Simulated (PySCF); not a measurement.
Method: B3LYP-D3(BJ)/def2-TZVP // PBE0-D4/def2-SVP (PySCF). Gas-phase values, no solvent. B3LYP has the VWN-RPA correlation part, as in Gaussian. Delta-SCF ions had no search for a lower state. Excitations are Tamm–Dancoff values on a coarser integration grid. The basis has no diffuse functions, so Rydberg states are missing or too high.

Reference species: [In(H)3(NH3)] (neutral, multiplicity 1).

```yaml
vertical ionisation energy (Delta-SCF): 9.54 eV
S1 oscillator strength: 0.002
T1 excitation (TDA): 5.18 eV
```

Changed species: [In(H)3(N(CH3)3)] (adduct with N(CH3)3; the reference has adduct with NH3).

Problem. What does the change do to the vertical ionisation energy (Delta-SCF), S1 oscillator strength and T1 excitation (TDA)?

Solution. the vertical ionisation energy (Delta-SCF) drops by 0.22 eV, to 9.32 eV; the S1 oscillator strength stays essentially unchanged; the T1 excitation (TDA) rises by 0.36 eV, to 5.54 eV.
